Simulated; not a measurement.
Stepwise reaction of `C[SiH](O)O[SiH3]` with water, as a gas-phase model of exchange steps in deposition or etching. ΔE in kJ/mol.

Calculated with an electronic-structure code (gas phase, PBE0-D4/def2-TZVP geometries, no zero-point term in ΔE). CBS: MP2 limit from def2 TZ/QZ plus the TZ coupled-cluster correction, frozen cores. This one scheme is used for every species. Functionals use def2-TZVPP. B3LYP here is the variant with VWN-RPA as its local correlation; programs differ in this. Each species was taken in one conformer, which may not be the lowest.

```tsv
step	reaction	PBE-D4	B3LYP-D4	ωB97M-V	CCSD(T)/CBS
1	`C[SiH](O)O[SiH3]` + H₂O → `C[SiH](O)O[SiH2]O` + H₂	-90.9	-95.8	-97.8	-93.7
```

(1) Give the row of step 2, `C[SiH](O)O[SiH2]O` + H₂O → `C[SiH](O)O[SiH](O)O` + H₂. (Estimate.)

(2) By hand: ΔE of the 2 steps together at CCSD(T)/CBS.

Results:

(1) The program gave:
```json
{"step": "2", "reaction": "`C[SiH](O)O[SiH2]O` + H₂O → `C[SiH](O)O[SiH](O)O` + H₂", "PBE-D4": "-99.3", "B3LYP-D4": "-106.0", "ωB97M-V": "-107.0", "CCSD(T)/CBS": "-104.2"}
```

(2) (-93.7) + (-104.2) = -197.9 kJ/mol, or -99.0 kJ/mol a step.

In ΔE each step is lower than the one before. All are downhill at CCSD(T)/CBS. PBE-D4 differs from CCSD(T)/CBS by 2.8 to 4.9 kJ/mol a step. Only this route is followed, and other bonds may react first. Isolated molecules leave out the surface, adducts and barriers. Largest T1 diagnostic: 0.011.

Wall times of runs on species here (2 to 15 atoms): B97M-V/def2-TZVPP single point (3 runs), 0.15 to 12 s each on 2 to 4 threads; PBE0-D4/def2-TZVP relaxation (5 runs), 0.15 s to 2.1 min each on 2 to 4 threads, plus one NVIDIA H100 GPU for 2 of the runs. They ran on AMD EPYC 7R13 or Arm Neoverse V1 (where recorded). Some hosts and some GPUs were shared, and the program was a development build.
